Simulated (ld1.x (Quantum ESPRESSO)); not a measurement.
Logarithmic derivatives: Md, PAW

```
Element                 : mendelevium
Generator               : ld1.x (Quantum ESPRESSO) 7.5
Type                    : PAW
Functional              : LDA (PZ)
Relativity              : scalar-relativistic
Frozen core             : [Xe] 4f14 5d10
Valence charge          : 23
Reference configuration : 5f13 6s2 6p6 6d0.5 7s1.5 7p0
Partial waves           : 6s (bound): rcut 2.10, rcutus 2.55 bohr; 7s (bound): rcut 2.10, rcutus 2.55 bohr; 6p (bound): rcut 3.10, rcutus 3.30 bohr; 7p (bound, empty): rcut 3.10, rcutus 3.30 bohr; 6d (bound): rcut 2.95, rcutus 3.10 bohr; 6d channel at 1.15 Ry: rcut 2.95, rcutus 3.10 bohr; 5f (bound): rcut 1.00, rcutus 1.35 bohr; 5f channel at 0.25 Ry: rcut 1.00, rcutus 1.35 bohr
Local potential         : all-electron potential smoothed inside 2.10 bohr (lloc = -2)
Core correction         : Bessel-smoothed model core inside 0.75 bohr
Augmentation charge     : BESSEL, radius 0.85 bohr
```

The phase is arctan(r·u′/u) with u = r·R(r), unwrapped; energies in Ry, scanned from -7 to 5 Ry. A pole is an energy at which the radial function vanishes at the test radius. The pseudo phase is shifted by a multiple of π to meet the all-electron one at the reference energy, and phase errors are pseudo minus all-electron; the curves can meet again beyond the range given. Levels narrower than the energy grid can be missing from the lists of poles.

```csv
channel,radius (bohr),reference energy (Ry),"poles, all-electron","poles, pseudo",unbroken range about the reference energy with phases within 0.05 rad,phase error 1 Ry above the reference energy (rad)
s,3.59,-0.33,"-4.59, 0.66","-4.59, 0.66",below 2.3,-0.001
p,3.59,-0.08,"-1.85, 1.95","-1.84, 0.81",-0.1 to 0.0,-0.315
d,3.59,-0.05,"0.45, 3.97","0.43, 3.38",-0.2 to 1.6,-0.001
f,3.59,-0.41,"-0.40, 2.58","-0.40, 2.58",below 4.3,+0.000
```

The ghost test of this file was not conclusive. Its overlap operator is not positive definite in a basis up to 400 Ry (lowest eigenvalue s -0.02, p -19.97, d -3.08), so the file is unfit for use: the generalised eigenproblem breaks down once the basis is large enough, and its test numbers describe a broken file.

Phases in the f channel:

```
E (Ry)  all-electron  pseudo
 -7.00         1.469   1.469
 -6.74         1.467   1.467
 -6.48         1.465   1.465
 -6.22         1.463   1.463
 -5.96         1.461   1.461
 -5.70         1.459   1.459
 -5.44         1.456   1.456
 -5.18         1.454   1.454
 -4.92         1.451   1.451
 -4.66         1.448   1.448
 -4.40         1.445   1.445
 -4.14         1.442   1.442
 -3.88         1.438   1.438
 -3.62         1.434   1.434
 -3.36         1.429   1.429
 -3.10         1.424   1.424
 -2.84         1.419   1.419
 -2.58         1.412   1.412
 -2.32         1.405   1.405
 -2.06         1.397   1.397
 -1.80         1.388   1.388
 -1.54         1.377   1.377
 -1.28         1.363   1.363
 -1.02         1.345   1.345
 -0.76         1.320   1.320
 -0.50         1.240   1.241
 -0.24        -1.828  -1.828
  0.02        -1.890  -1.890
  0.28        -1.962  -1.962
  0.54        -2.080  -2.080
  0.80        -2.322  -2.322
  1.06        -2.938  -2.938
  1.32        -3.870  -3.870
  1.58        -4.318  -4.317
  1.84        -4.504  -4.504
  2.10        -4.604  -4.604
  2.36        -4.670  -4.669
  2.62        -4.719  -4.719
  2.88        -4.762  -4.762
  3.14        -4.806  -4.805
  3.40        -4.855  -4.854
  3.66        -4.922  -4.919
  3.92        -5.034  -5.026
  4.18        -5.284  -5.260
  4.44        -6.103  -6.004
  4.70        -7.169  -7.112
  4.96        -7.507  -7.484
```

Time and hardware: the run behind this took 2.8 s of wall time on one thread (processor not recorded).
